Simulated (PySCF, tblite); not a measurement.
Compound: C5H9GeNSi.
SMILES: `[GeH3][SiH2]c1ccncc1`

Jobs on this species (17 atoms, 92 electrons) with PySCF (density fitting) and tblite. Hardware of each: Arm Neoverse N1, one thread, on a shared host. The host was shared with other jobs, so the times are rough.

| level and settings | work | basis functions | SCF cycles | wall time |
| --- | --- | --- | --- | --- |
| GFN2-xTB | Hessian by finite differences | – | – | – |
| PBE0/pcSseg-1 | shieldings, ring-centre shieldings, charges and field gradients | 212 | 12 | 75 s |
| GFN2-xTB | L-BFGS relaxation | – | – | – |

Task: Fill in the missing figures.

Result: 

***

C5H10AsBO.
SMILES: `C[AsH2+][BH2-]CC#CC=O`

Jobs on this species (18 atoms, 86 electrons) with PySCF (density fitting) and tblite. Hardware of each: an Intel Xeon at 2.70 GHz with one thread, shared host. Times come from a shared host and carry two figures at best.

```csv
level and settings,work,basis functions,SCF cycles,wall time
GFN2-xTB,L-BFGS relaxation,–,–,–
GFN2-xTB,Hessian by finite differences,–,–,–
PBE0/pcSseg-1,"shieldings, charges and field gradients",210,13,87 s
```

Q: Fill in the missing figures.

A: 
